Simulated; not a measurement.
Reactions of AlH₆PSi, SMILES `[SiH3][AlH][PH2]`.

Calculated with an electronic-structure code (gas phase, PBE0-D4/def2-TZVP geometries, no zero-point term in ΔE). CCSD(T)/CBS adds triple-zeta CCSD(T) − MP2 to the extrapolated MP2 energy (def2 sets, frozen cores). This one scheme is used for every species, atoms too. Functionals use def2-TZVPP. No spin–orbit coupling; open shells (•) take unrestricted orbitals. Spin–orbit coupling would lower the free atoms: a little for Al, Si. Elements past krypton have def2 core potentials. Bonds to Ga, Te are less sure, by a few kJ/mol each and by 10 to 20 or more in all where they break to atoms, as the def2 sets lack core-valence functions. Scalar relativity is left out up to krypton. Each species was taken in one conformer, which may not be the lowest. Close contacts that the SMILES don't draw, and that count in the energies: Al···F 1.99 Å in `F[CH](F)[AlH][SiH3]`; H···Al 2.01 Å in `[AlH2][S][AlH][SiH3]`; H···Al 1.82 Å in `[AlH2][SiH2][O][AlH][SiH3]`.

```tsv
reaction	CCSD(T)/CBS(def2) (kJ/mol)
`[SiH3][AlH][PH2]` + `S[SiH2][GaH2]` → `P[SiH2][GaH2]` + `[SiH3][AlH][SH]`	-39
`[SiH3][AlH][PH2]` + `FC[SiH3]` → `F[CH]([SiH3])[AlH][SiH3]` + PH₃	61
`[SiH3][AlH][PH2]` + `C[CH2][AlH][TeH]` → `C[CH2][AlH][AlH][SiH3]` + `P[TeH]`	150
`[SiH3][AlH][PH2]` + `FCF` → `F[CH](F)[AlH][SiH3]` + PH₃	?
`[SiH3][AlH][PH2]` → `[AlH2][SiH2]P`	35
`[SiH3][AlH][PH2]` + `F[SiH2][S][AlH2]` → `[AlH2][S][AlH][SiH3]` + `F[SiH2]P`	?
`[SiH3][AlH][PH2]` + `O[SiH2][AlH2]` → `[AlH2][SiH2][O][AlH][SiH3]` + PH₃	-163
`[SiH3][AlH][PH2]` → Al• + 6 H• + P• + Si•	2377
`[SiH3][AlH][PH2]` + `[NH2][Al]([F])[SH]` → `[NH2][Al]([F])[PH2]` + `[SiH3][AlH][SH]`	-9
`[SiH3][AlH][PH2]` + H–F → `[F][AlH][PH2]` + SiH₄	?
```

Q: Fill in the missing values. (Best estimate.)

A: the program gave: `[SiH3][AlH][PH2]` + `FCF` → `F[CH](F)[AlH][SiH3]` + PH₃: +85.6 kJ/mol; `[SiH3][AlH][PH2]` + `F[SiH2][S][AlH2]` → `[AlH2][S][AlH][SiH3]` + `F[SiH2]P`: -26.2 kJ/mol; `[SiH3][AlH][PH2]` + H–F → `[F][AlH][PH2]` + SiH₄: -180.7 kJ/mol.

Largest T1 diagnostic: 0.018, for Al•.

Wall-clock times of runs on species here (2 to 15 atoms): PBE0-D4/def2-TZVPP single point (23 runs), 0.15 to 8.5 s each; PBE0-D4/def2-TZVP relaxation (23 runs), 0.76 s to 2.4 min each; CCSD(T)/def2-TZVPP single point (23 runs), 0.25 s to 15 min each; PBE0-D4/def2-TZVP vibrational analysis (19 runs), 1.2 s to 5 min each. They ran on 2 to 4 threads of various AMD EPYC, Arm Neoverse and Intel Xeon processors (where recorded). Some hosts were shared, so the times are rough. The program was a development build.
